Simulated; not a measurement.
# A barrier at the coupled-cluster level

Start structure (CH7ClOSi, singlet), relaxed at PBE0-D4/def2-TZVP:

Si1  (-0.442, -0.556, -0.815)
O2  (0.924, 0.383, -1.008)
H3  (-0.147, -1.948, -1.253)
H4  (-1.532, -0.023, -1.677)
C5  (-0.878, -0.473, 0.982)
H6  (1.626, 1.403, 0.296)
Cl7  (2.066, 2.119, 1.293)
H8  (1.298, 0.469, -1.886)
H9  (-1.076, 0.556, 1.288)
H10  (-0.064, -0.861, 1.599)
H11  (-1.773, -1.069, 1.180)
(Å)

The step: CH₆OSi ([CH3][SiH2][OH]) + HCl → CH₅ClSi ([CH3][SiH2][Cl]) + H₂O; bonds formed: Si1–Cl7, O2–H6; bonds broken: Si1–O2, H6–Cl7. Computed with an electronic-structure code (basis: def2-TZVPP and def2-QZVPP); correlated methods freeze the cores. Extrapolation: Hartree–Fock as exp(−7.88 √X), correlation as X^−2.97. Energies below are by CCSD(T) at an estimated basis limit (MP2 extrapolated from triple and quadruple zeta, plus CCSD(T) − MP2 in triple zeta).

Task: What are the electronic barrier and the energy of the step, from the start structure to the end structure? (An estimate is asked for; the value comes from the calculation.)

Result: Computed: Barrier 1.121 eV; step energy -0.029 eV (downhill); reverse barrier, their difference, 1.151 eV. Barrier and step energy count from the start structure, the reverse barrier from the end structure.

The saddle point: One imaginary mode of 156i cm⁻¹.
| pair | start (Å) | saddle (Å) | end (Å) |
| --- | --- | --- | --- |
| Si1–Cl7 | 4.23 | 2.38 | 2.08 |
| O2–H6 | 1.80 | 0.99 | 0.96 |
| Si1–O2 | 1.67 | 1.93 | 3.49 |
| H6–Cl7 | 1.30 | 2.00 | 2.52 |

Zero-point energy (harmonic, PBE0-D4): ZPE is 2.084 eV at the start and 2.172 eV at the saddle, so the barrier goes from 1.121 to 1.210 eV.

No T1 diagnostic of these runs exceeds 0.010.

Hydrogen chloride, the by-product of chloride precursors, can attack films and sites by steps of this kind.

Labels in which every atom is bracketed show which atoms are joined, not bond orders.

For scale, one of the runs: CCSD(T)/def2-TZVPP, 244 basis functions, launched by `dft run in.yaml --threads 4 --pin off --events-out ev --progress --plain --max-ram 9574MiB`. The run took 2.1 min on 4 CPU threads of an Arm Neoverse V1 (shared host), with 4.7 GiB of host memory at its peak.
